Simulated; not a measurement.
Complexes of Cr with 3 d electrons: gap (eV) at several levels, gas phase, relaxed structures. HOMO and LUMO are taken over both spins. Levels of anions in sets without diffuse functions are rough. Names give formal oxidation states. A dash marks a value that wasn't run or was left out as unsound. The structures are stationary points that may keep the symmetry of their start.

```csv
species,state,geometry,PBE-D4/def2-SVP,PBE-D4/def2-TZVP,r2SCAN-D4/def2-TZVP,B3LYP-D4/6-31G,PBE0-D4/def2-SVP,PBE0-D4/def2-TZVP
fac-CrBr3(py)3 (C15H15Br3CrN3),quartet,PBE-D4/def2-SVP,1.63,1.66,2.28,3.37,3.74,3.87
mer-Cr(acnac)3 (C15H24CrN3O3),quartet,PBE-D4/def2-SVP,1.49,1.44,2.18,3.60,4.13,4.10
trans-[Cr(NCS)2(acac)2]- (C12H14CrN2O4S2⁻),quartet,PBE-D4/def2-SVP,1.34,1.33,2.04,3.37,3.73,3.82
Cr(OAc)3 (C6H9CrO6),quartet,PBE-D4/def2-SVP,2.76,2.76,3.69,–,6.31,6.51
fac-Cr(formylacetonate)3 (C12H15CrO6),quartet,PBE-D4/def2-SVP,1.76,1.69,2.50,4.03,4.58,4.55
trans-[Cr(NH3)2(acac)2]+ (C10H20CrN2O4⁺),quartet,PBE-D4/def2-SVP,1.67,1.62,2.47,3.98,4.47,4.47
CrF3,quartet,r2SCAN-D4/def2-TZVP,1.63,1.61,2.10,–,5.33,5.42
```

Timing: 59 timed runs behind this (inputs of 4 to 46 atoms) needed 1 to 65 s of wall time each (median 7 s), on 2 to 4 threads of AMD EPYC 7R13 or Arm Neoverse V1, plus one NVIDIA H100 GPU for 50 of the runs. The hosts and some GPUs were shared, so the times are rough. The program was a development build.
